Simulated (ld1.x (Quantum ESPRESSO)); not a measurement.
## Scattering properties, ultrasoft potential for Bk

Bk (Z = 97), ultrasoft, made with ld1.x (Quantum ESPRESSO) 7.5 (LDA (PZ), scalar-relativistic). Core [Xe] 4f14 5d10, reference 5f9 6s2 6p6 6d0 7s1.5 7p0 (charge +0.5). Waves: 6s (bound): rcut 1.70, rcutus 2.10 bohr; 7s (bound): rcut 1.70, rcutus 2.10 bohr; 6p (bound): rcut 2.30, rcutus 2.75 bohr; 7p (bound, empty): rcut 2.30, rcutus 2.75 bohr; 6d (bound, empty): rcut 2.25, rcutus 2.55 bohr; 6d channel at 4.75 Ry: rcut 2.25, rcutus 2.55 bohr; 5f (bound): rcut 1.00, rcutus 1.20 bohr; 5f channel at 1 Ry: rcut 1.00, rcutus 1.20 bohr. Local part: all-electron potential smoothed inside 2.25 bohr (lloc = -1). Core correction: Bessel-smoothed model core inside 0.95 bohr. Augmentation charge: built from norm-conserving waves at rcut, not smoothed further.

The phase is arctan(r·u′/u) with u = r·R(r), unwrapped; energies in Ry, scanned from -6 to 5 Ry. A pole is an energy at which the radial function vanishes at the test radius. The pseudo phase is shifted by a multiple of π to meet the all-electron one at the reference energy, and phase errors are pseudo minus all-electron; the curves can meet again beyond the range given. Levels narrower than the energy grid can be missing from the lists of poles.

| channel | radius (bohr) | reference energy (Ry) | poles, all-electron | poles, pseudo | unbroken range about the reference energy with phases within 0.05 rad | phase error 1 Ry above the reference energy (rad) |
| --- | --- | --- | --- | --- | --- | --- |
| s | 2.99 | -0.50 | -4.22, 1.99 | -4.29, -3.99, 2.98 | not even at the reference energy | +0.361 |
| p | 2.99 | -0.22 | -1.81, 3.89 | -1.87 | not even at the reference energy | +0.822 |
| d | 2.99 | -0.28 | 0.72 | 0.74 | not even at the reference energy | +0.004 |
| f | 2.99 | -0.51 | -0.44, 3.75 | -0.51, 3.69 | not even at the reference energy | -0.021 |

A Bessel basis up to 400 Ry misses an occupied level by 1.07 Ry, so cutoffs and ghosts were not judged. Its overlap operator is not positive definite in a basis up to 400 Ry (lowest eigenvalue p -0.07), so the file is unfit for use: the generalised eigenproblem breaks down once the basis is large enough, and its test numbers describe a broken file. The potential misses its own reference levels by up to 0.9 eV.

Phases in the f channel:

```tsv
E (Ry)	all-electron	pseudo
-6.00	1.438	1.438
-5.48	1.432	1.432
-4.96	1.426	1.425
-4.44	1.418	1.417
-3.92	1.409	1.408
-3.40	1.398	1.397
-2.88	1.385	1.383
-2.36	1.367	1.365
-1.84	1.343	1.340
-1.32	1.304	1.298
-0.80	1.189	1.142
-0.28	-1.757	-1.789
0.24	-1.917	-1.933
0.76	-2.108	-2.140
1.28	-2.662	-2.780
1.80	-3.912	-4.005
2.32	-4.410	-4.437
2.84	-4.579	-4.592
3.36	-4.667	-4.675
3.88	-4.727	-4.733
4.40	-4.778	-4.784
4.92	-4.834	-4.840
```

The calculation behind this took 4.6 s on one thread (processor not recorded).
